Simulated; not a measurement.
Species: Ts I. Configuration: [Rn] 5f14 6d9.5 7s2 7p5.5 (fractional occupations, a model configuration). Method: scalar-relativistic Kohn-Sham, PBE, spin-unpolarised, spherical densities, point nucleus; computed with a radial shooting solver on a logarithmic mesh with Libxc functionals.

Radial electron density D(r) = 4 pi r^2 rho(r):

r (bohr),D(r) (e/bohr)
0.001296,117.8
0.001785,145.1
0.002458,170.6
0.003359,188.4
0.004625,193.0
0.006319,181.8
0.008702,162.0
0.01189,155.5
0.01637,183.2
0.02237,231.8
0.0308,247.8
0.04242,209.6
0.05795,203.0
0.0798,247.8
0.109,214.7
0.1501,173.7
0.2051,196.5
0.2825,122.2
0.3859,83.23
0.5314,79.39
0.7318,44.95
0.9998,26.72
1.377,14.33
1.881,6.978
2.59,3.424
3.539,1.332
4.873,0.2835
6.658,0.02926
9.169,0.0009660

D(r) has 5 maxima, at r = 0.00430, 0.0284, 0.0851, 0.199, 0.453 bohr, and minima at 0.0111, 0.0510, 0.144, 0.374 bohr, inside which lie 1.76, 10.35, 30.26, 62.95 electrons.

Time and hardware: the run behind this needed 0.29 s on one thread (processor not recorded).
